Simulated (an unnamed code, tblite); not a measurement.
Cost and result up the ladder for the cluster Si₂C₂ (4 atoms). Total charge 0; singlet. Geometry: PBE-D4/def2-TZVP.

```xyz
4

Si   -0.212    1.645   -0.363
Si    0.213   -1.645    0.362
C     0.672    0.137    0.229
C    -0.673   -0.137   -0.228
```

The unnamed code on 4 threads of Arm Neoverse V2 on a shared host; xTB runs through tblite. Times are rough, summed over both states, and most runs start from the orbitals of an earlier one. CCSD(T)/def2-TZVPP serves as the yardstick here, not as an exact answer. The other state is a doublet.

The xTB rows come from tblite. Correlated methods freeze 12 core orbitals. The structure comes from a short search, and lower isomers may exist.

Raw xTB energies of ions are shifted by several eV.

| level | functions | wall time | vertical IE (eV) | difference from CCSD(T)/def2-TZVPP (eV) |
| --- | --- | --- | --- | --- |
| GFN1-xTB | 26 | - | 12.15 | 3.10 |
| GFN2-xTB | 26 | - | 11.68 | 2.62 |
| PBE-D4/def2-TZVP | 136 | 1.9 s | 8.90 | -0.15 |
| PBE0-D4/def2-TZVP | 136 | 2.6 s | 9.02 | -0.03 |
| r2SCAN-D4/def2-TZVP | 136 | 3.9 s | 8.92 | -0.14 |
| CCSD(T)/def2-TZVPP | 146 | 17 s | 9.05 | 0.00 |
